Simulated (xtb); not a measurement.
xtb input (GFN2-xTB):

```bash
xtb mol.xyz --gfn 2 --ohess tight --chrg 0 --uhf 1
```
mol.xyz:
```
8

Si    -2.42202625    -0.52826889     0.18621096
O     -0.84876705    -0.51414848     0.69008244
Si     0.60020817     0.22149483     0.52217645
Cl     0.49440666     1.73900380    -0.90042274
Cl     1.98450520    -1.15750630    -0.05315900
H     -3.04453309     0.81043332     0.41789669
H     -2.56552301    -0.78775008    -1.25430677
H     -3.15788973    -1.50028797     0.96657915
```

Output:

```
           -------------------------------------------------
          |                Calculation Setup                |
           -------------------------------------------------

           -------------------------------------------------
          |                 G F N 2 - x T B                 |
           -------------------------------------------------

        Reference                      10.1021/acs.jctc.8b01176
      * Hamiltonian:
        H0-scaling (s, p, d)           1.850000    2.230000    2.230000
        zeta-weighting                 0.500000
      * Dispersion:
        s8                             2.700000
        a1                             0.520000
        a2                             5.000000
        s9                             5.000000
      * Repulsion:
        kExp                           1.500000    1.000000
        rExp                           1.000000
      * Coulomb:
        alpha                          2.000000
        third order                    shell-resolved
        anisotropic                    true
        a3                             3.000000
        a5                             4.000000
        cn-shift                       1.200000
        cn-exp                         4.000000
        max-rad                        5.000000

          ...................................................
          :                      SETUP                      :
          :.................................................:
          :  # basis functions                  47          :
          :  # atomic orbitals                  43          :
          :  # shells                           17          :
          :  # electrons                        31          :
          :  max. iterations                   250          :
          :  Hamiltonian                  GFN2-xTB          :
          :  restarted?                      false          :
          :  GBSA solvation                  false          :
          :  PC potential                    false          :
          :  electronic temp.          300.0000000     K    :
          :  accuracy                    1.0000000          :
          :  -> integral cutoff          0.2500000E+02      :
          :  -> integral neglect         0.1000000E-07      :
          :  -> SCF convergence          0.1000000E-05 Eh   :
          :  -> wf. convergence          0.1000000E-03 e    :
          :  Broyden damping             0.4000000          :
          :  net charge                          0          :
          :  unpaired electrons                  1          :
          ...................................................

 iter      E             dE          RMSdq      gap      omega  full diag
   1    -18.2602730 -0.182603E+02  0.839E+00    3.41       0.0  T
   2    -18.3404085 -0.801356E-01  0.446E+00    3.12       1.0  T
   3    -18.3437824 -0.337392E-02  0.225E+00    3.32       1.0  T
   4    -18.3432801  0.502382E-03  0.124E+00    3.60       1.0  T
   5    -18.3449865 -0.170647E-02  0.510E-01    3.45       1.0  T
   6    -18.3454701 -0.483598E-03  0.192E-01    3.49       1.0  T
[...]
     3  14 Si       4  17 Cl                                      2.0213968 (max)
     3  14 Si       5  17 Cl                                      2.0213477
     1  14 Si       6   1 H                                       1.4582326
Molecule has the following symmetry elements: (sigma)
It seems to be the Cs point group
     1  14 Si       7   1 H                                       1.4610203
     1  14 Si       8   1 H                                       1.4580045 (min)

 * 3 distinct bonds (by element types)

   Z      Z             #   av. dist./Å        max./Å        min./Å
   1 H   14 Si          3     1.4590858     1.4610203     1.4580045
   8 O   14 Si          2     1.6208451     1.6366290     1.6050611
  14 Si  17 Cl          2     2.0213723     2.0213968     2.0213477

           -------------------------------------------------
          |               Frequency Printout                |
           -------------------------------------------------
 projected vibrational frequencies (cm⁻¹)
eigval :       -0.00    -0.00     0.00     0.00     0.00     0.00
eigval :      -27.59    32.17    62.10   129.89   184.55   237.65
eigval :      421.03   509.15   575.23   596.90   605.10   756.34
eigval :      770.72   803.20  1082.85  2273.37  2300.24  2308.35
 reduced masses (amu)
   1: 33.66   2: 30.29   3: 32.06   4: 33.51   5: 26.01   6: 25.21   7:  2.72   8: 24.74
   9: 22.38  10: 31.57  11: 22.67  12: 25.61  13: 31.46  14: 30.54  15: 19.03  16: 10.19
  17:  3.46  18:  2.46  19:  2.50  20:  4.88  21: 17.81  22:  2.04  23:  2.18  24:  1.33
 IR intensities (km·mol⁻¹)
   1:  0.15   2:  0.05   3:  0.02   4:  0.10   5:  0.09   6:  0.24   7:  0.12   8:  0.63
   9:  1.53  10:  3.54  11: 20.83  12: 17.35  13: 22.08  14: 81.41  15:  4.81  16: 60.13
  17: 53.49  18:193.70  19:195.85  20:576.62  21:594.26  22:273.23  23:307.86  24:116.61
 Raman intensities (Ä⁴*amu⁻¹)
   1:  0.00   2:  0.00   3:  0.00   4:  0.00   5:  0.00   6:  0.00   7:  0.00   8:  0.00
   9:  0.00  10:  0.00  11:  0.00  12:  0.00  13:  0.00  14:  0.00  15:  0.00  16:  0.00
  17:  0.00  18:  0.00  19:  0.00  20:  0.00  21:  0.00  22:  0.00  23:  0.00  24:  0.00
 output can be read by thermo (or use thermo option).
 writing <g98.out> molden fake output.
 recommended (thermochemical) frequency scaling factor: 1.0
           -------------------------------------------------
          |             Thermodynamic Functions             |
           -------------------------------------------------

cs  symmetry found (for desy threshold:  0.10E+00) used in thermo

          ...................................................
          :                      SETUP                      :
          :.................................................:
          :  # frequencies                          17      :
          :  # imaginary freq.                       1      :
          :  linear?                             false      :
          :  only rotor calc.                    false      :
          :  symmetry                               cs      :
          :  rotational number                       1      :
          :  scaling factor                  1.0000000      :
          :  rotor cutoff                   50.0000000 cm⁻¹ :
          :  imag. cutoff                  -20.0000000 cm⁻¹ :
          :.................................................:

    mode    ω/cm⁻¹     T·S(HO)/kcal·mol⁻¹    T·S(FR)/kcal·mol⁻¹   T·S(vib)
   ------------------------------------------------------------------------
       1     32.17    -1.69681 ( 14.62%)    -1.18682 ( 85.38%)    -1.26140
       2     62.10    -1.30868 ( 70.41%)    -0.99214 ( 29.59%)    -1.21501
       3    129.89    -0.87885 ( 97.85%)    -0.77364 (  2.15%)    -0.87659
       4    184.55    -0.68035 ( 99.46%)    -0.66962 (  0.54%)    -0.68029
       5    237.65    -0.54276 ( 99.80%)    -0.59472 (  0.20%)    -0.54286
   ------------------------------------------------------------------------

   temp. (K)  partition function   enthalpy   heat capacity  entropy
                                   cal/mol     cal/K/mol   cal/K/mol   J/K/mol
 298.15  VIB   233.                 2971.155     16.538     19.015
         ROT  0.518E+06              888.752      2.981     29.130
         INT  0.121E+09             3859.907     19.519     48.145
         TR   0.171E+28             1481.254      4.968     40.830
Note: The following floating-point exceptions are signalling: IEEE_UNDERFLOW_FLAG IEEE_DENORMAL
normal termination of xtb
         TOT                        5341.1613    24.4875    88.9743   372.2683

       T/K    H(0)-H(T)+PV         H(T)/Eh          T*S/Eh         G(T)/Eh
   ------------------------------------------------------------------------
    298.15    0.851168E-02    0.396061E-01    0.422745E-01   -0.266848E-02
   ------------------------------------------------------------------------

         :::::::::::::::::::::::::::::::::::::::::::::::::::::
         ::                  THERMODYNAMIC                  ::
         :::::::::::::::::::::::::::::::::::::::::::::::::::::
         :: total free energy         -18.294354438934 Eh   ::
         ::.................................................::
         :: total energy              -18.291685956383 Eh   ::
         :: zero point energy           0.031094372539 Eh   ::
         :: G(RRHO) w/o ZPVE           -0.033762855090 Eh   ::
         :: G(RRHO) contrib.           -0.002668482551 Eh   ::
         :::::::::::::::::::::::::::::::::::::::::::::::::::::
imag cut-off (cm-1) :    5.00
 found            1  significant imaginary frequency
 writing imag mode distorted coords to xtbhess.xyz
 for further optimization.

optimized geometry written to: xtbopt.xyz

           -------------------------------------------------
          | TOTAL ENERGY              -18.291685956383 Eh   |
          | TOTAL ENTHALPY            -18.252079901495 Eh   |
          | TOTAL FREE ENERGY         -18.294354438934 Eh   |
          | GRADIENT NORM               0.000393361973 Eh/α |
          | HOMO-LUMO GAP               3.290432418156 eV   |
           -------------------------------------------------

------------------------------------------------------------------------
------------------------------------------------------------------------
 total:
 SCF:
 ANC optimizer:
 analytical hessian:
```
